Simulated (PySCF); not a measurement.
Basis set benchmark on one molecule

Molecule: SMILES O=[N+]([O-])C1CCCC1, C₅H₉NO₂.

Molfile (atoms numbered from 1):
```
C5H9NO2
     RDKit          3D

 17 17  0  0  0  0  0  0  0  0999 V2000
    1.6790    0.9794   -1.3596 O   0  0  0  0  0  0  0  0  0  0  0  0
    1.9885    0.3125   -0.3974 N   0  0  0  0  0  0  0  0  0  0  0  0
    3.1064   -0.0663   -0.1399 O   0  0  0  0  0  0  0  0  0  0  0  0
    0.8894   -0.1330    0.5320 C   0  0  0  0  0  0  0  0  0  0  0  0
    0.0801   -1.2344   -0.1714 C   0  0  0  0  0  0  0  0  0  0  0  0
   -1.0826   -0.4943   -0.8238 C   0  0  0  0  0  0  0  0  0  0  0  0
   -1.4546    0.5420    0.2337 C   0  0  0  0  0  0  0  0  0  0  0  0
   -0.1066    1.0047    0.8109 C   0  0  0  0  0  0  0  0  0  0  0  0
    1.4295   -0.4963    1.4128 H   0  0  0  0  0  0  0  0  0  0  0  0
   -0.2949   -1.9183    0.6073 H   0  0  0  0  0  0  0  0  0  0  0  0
    0.6943   -1.8344   -0.8590 H   0  0  0  0  0  0  0  0  0  0  0  0
   -0.7360    0.0058   -1.7411 H   0  0  0  0  0  0  0  0  0  0  0  0
   -1.9143   -1.1618   -1.0938 H   0  0  0  0  0  0  0  0  0  0  0  0
   -2.0470    1.3771   -0.1672 H   0  0  0  0  0  0  0  0  0  0  0  0
   -2.0606    0.0661    1.0225 H   0  0  0  0  0  0  0  0  0  0  0  0
   -0.1587    1.2234    1.8867 H   0  0  0  0  0  0  0  0  0  0  0  0
    0.2405    1.9165    0.3056 H   0  0  0  0  0  0  0  0  0  0  0  0
  1  2  2  0
  2  3  1  0
  2  4  1  0
  4  5  1  0
  5  6  1  0
  6  7  1  0
  7  8  1  0
  8  4  1  0
  4  9  1  0
  5 10  1  0
  5 11  1  0
  6 12  1  0
  6 13  1  0
  7 14  1  0
  7 15  1  0
  8 16  1  0
  8 17  1  0
M  CHG  2   2   1   3  -1
M  END
```

Geometry PBE0-D3(BJ)/def2-SVP throughout; GIAO in PySCF, gas phase, one conformer, non-relativistic; equivalent atoms averaged; functional PBE0.

Reference values (measured; solution, not stated per compound (mostly CDCl3 or CCl4); Pretsch, Buehlmann, Badertscher, Structure Determination of Organic Compounds, 4th ed. (2009)): δ(C4) = 87.0 ppm, δ(C5/C8) = 32.6 ppm, δ(C6/C7) = 24.8 ppm. Computed shifts are taken against TMS, calculated as an isolated molecule at each level.

Question: How do the basis sets STO-3G, 6-31G, 6-31G*, 6-311+G(2d,p) perform against the reference? Times are CPU seconds on 1 thread of an Intel Xeon Platinum 8488C, shared host.

Answer: 
```csv
basis set,functions,C4,C5/C8,C6/C7,mean abs. error C,core-s
STO-3G,49,69.4,35.0,31.6,8.9,5.8
6-31G,90,87.8,35.4,28.0,2.3,12
6-31G*,130,82.4,33.0,26.6,2.3,18
"6-311+G(2d,p)",270,87.6,35.5,28.0,2.2,55
```

For ¹³C the closest is 6-311+G(2d,p) (2.2 ppm, with 6-31G, 6-31G* practically level) and the furthest STO-3G (8.9 ppm). Where a smaller basis beats a larger one, errors probably cancel. One molecule is a small sample, and vibrational and solvent effects are absent from the calculation.

A small basis that lands close on one nucleus may do so by chance; judge by the trend and by all nuclei.
